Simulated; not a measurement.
The americium ion Am70+, configuration [Ar] 3d7. Calculated with a radial shooting solver on a logarithmic mesh with Libxc functionals: non-relativistic Kohn-Sham, LB94 model potential, spin-polarised, spherical densities, point nucleus; open shells are filled with parallel spins first (spin-orbit coupling, left out, can overturn this in heavy ions); relativity is left out, which matters for an element this heavy.

Normalised radial functions P(r) = r R(r), r in bohr:

r,3s down,3p up,3d down
0.0005925,0.1739,0.0030,0.0000
0.000816,0.2344,0.0057,0.0000
0.001133,0.3154,0.0108,0.0001
0.001572,0.4193,0.0204,0.0002
0.002183,0.5475,0.0382,0.0005
0.00303,0.6969,0.0706,0.0014
0.004207,0.8540,0.1286,0.0035
0.005839,0.9880,0.2290,0.0090
0.008042,1.0417,0.3901,0.0219
0.01116,0.9327,0.6446,0.0533
0.0155,0.5582,0.9990,0.1247
0.02151,-0.1338,1.4088,0.2777
0.02986,-1.0217,1.7145,0.5774
0.04146,-1.6772,1.6067,1.0950
0.05755,-1.4325,0.7402,1.8319
0.07925,0.0202,-0.8331,2.5710
0.11,2.0211,-2.4318,2.9092
0.1527,2.9072,-2.8397,2.4346
0.212,2.0221,-1.8297,1.3515
0.2943,0.6859,-0.6054,0.4243
0.4086,0.0950,-0.0845,0.0601

3s down: eigenvalue -9253.1 eV, 2 radial nodes at r = 0.0204, 0.0790 bohr, <r> = 0.159 bohr, 90 % of the charge inside 0.230 bohr. 3p up: eigenvalue -9023.1 eV, 1 radial node at r = 0.0678 bohr, <r> = 0.150 bohr, 90 % of the charge inside 0.222 bohr. 3d down: eigenvalue -8565.1 eV, 0 radial nodes, <r> = 0.129 bohr, 90 % of the charge inside 0.197 bohr.

Time and hardware: the calculation behind this took 0.11 s of wall time on one thread (processor not recorded).
